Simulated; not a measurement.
Isomer energy: PBE against PBE0 for 7 period-4 main-group species (kcal/mol; each level at its own relaxed geometries; where no basis is named, def2-TZVP; DFT functionals carry a dispersion term only where D3 is named).

```json
[
 {"species": "ClGe2H3, singlet", "quantity": "[Cl][GeH]=[GeH2] (C1) above [Cl][Ge][GeH3] (Cs)", "PBE": "8.2"},
 {"species": "Ge2H4O2, singlet", "quantity": "[O]=[GeH][GeH2][OH] (Cs) above bonds 3 Ge–H, 3 Ge–O, 1 H–O (Cs)", "PBE": "42.5"},
 {"species": "Ga2H2O2, singlet", "quantity": "[O]1[GaH][O][GaH]1 (D2h) above [OH][GaH][O][Ga] (Cs)", "PBE": "13.6"},
 {"species": "CH6GaN, singlet", "quantity": "C[NH][GaH2] (Cs) above [CH3][GaH][NH2] (Cs)", "PBE": "16.0"},
 {"species": "Ga(Me)2(NH2) (SMILES [CH3][Ga]([CH3])[NH2]), singlet", "quantity": "C[N](C)[GaH2] (C2v) above [CH3][Ga]([CH3])[NH2] (C2v)", "PBE": "28.9"},
 {"species": "Ge2H2O, singlet", "quantity": "bonds 1 Ge–Ge, 1 Ge–H, 1 Ge–O, 1 H–O (Cs) above bonds 1 Ge–Ge, 2 Ge–H, 2 Ge–O (Cs)", "PBE": "23.1"},
 {"species": "Ge2H4Si2, singlet", "quantity": "[SiH]1=[SiH][GeH]=[GeH]1 (C2) above bonds 2 Ge–H, 4 Ge–Si, 3 H–Si, 1 Si–Si (C1)", "PBE": "5.0"}
]
```

Task: Predict the sign and size of the difference between PBE and PBE0 for these rows.

Result: Over these rows PBE lies above PBE0 in 1 and below it in 6. Mean signed difference -1.12 kcal/mol (median -0.86), mean absolute 1.65 kcal/mol. Range: -4.0 (Ge2H4O2, singlet) to +1.9 (Ge2H2O, singlet); nearest: Ga2H2O2, singlet; CH6GaN, singlet.

```tsv
species	quantity	PBE	PBE0	PBE − PBE0
Ge2H4O2, singlet	[O]=[GeH][GeH2][OH] (Cs) above bonds 3 Ge–H, 3 Ge–O, 1 H–O (Cs)	42.5	46.5	-4.0
Ge2H4Si2, singlet	[SiH]1=[SiH][GeH]=[GeH]1 (C2) above bonds 2 Ge–H, 4 Ge–Si, 3 H–Si, 1 Si–Si (C1)	5.0	6.9	-2.0
ClGe2H3, singlet	[Cl][GeH]=[GeH2] (C1) above [Cl][Ge][GeH3] (Cs)	8.2	10.1	-1.9
Ga(Me)2(NH2) (SMILES [CH3][Ga]([CH3])[NH2]), singlet	C[N](C)[GaH2] (C2v) above [CH3][Ga]([CH3])[NH2] (C2v)	28.9	29.8	-0.9
Ga2H2O2, singlet	[O]1[GaH][O][GaH]1 (D2h) above [OH][GaH][O][Ga] (Cs)	13.6	14.1	-0.5
CH6GaN, singlet	C[NH][GaH2] (Cs) above [CH3][GaH][NH2] (Cs)	16.0	16.4	-0.5
Ge2H2O, singlet	bonds 1 Ge–Ge, 1 Ge–H, 1 Ge–O, 1 H–O (Cs) above bonds 1 Ge–Ge, 2 Ge–H, 2 Ge–O (Cs)	23.1	21.2	+1.9
```

Energies are electronic, between relaxed structures, without zero-point terms. PBE0 is itself an approximate functional, so these are differences between two approximations. How the rows were picked: each rests on the lowest structure that PBE0 found for a species, and only if it has the bonds drawn (isomer and cluster sets apart). 55 such values of this class stand on points that pass the checks (modes over 15 cm⁻¹, clear bonding, no singlet with degenerate open orbitals and, where defined, T1 under 0.022 for singlets or 0.03 for open shells and <S²> within 0.1 of the pure value); species with a large T1 in CCSD(T) are not taken. For 44 of them PBE reaches like points (same bonds, angles within 12°, torsions within 30°, angle sums at three-coordinate atoms within 8°) that pass too; the other 11 are left out, so the spread may be understated. These 7, one a species, are a random draw from those not tabulated elsewhere. Differences are taken before rounding.
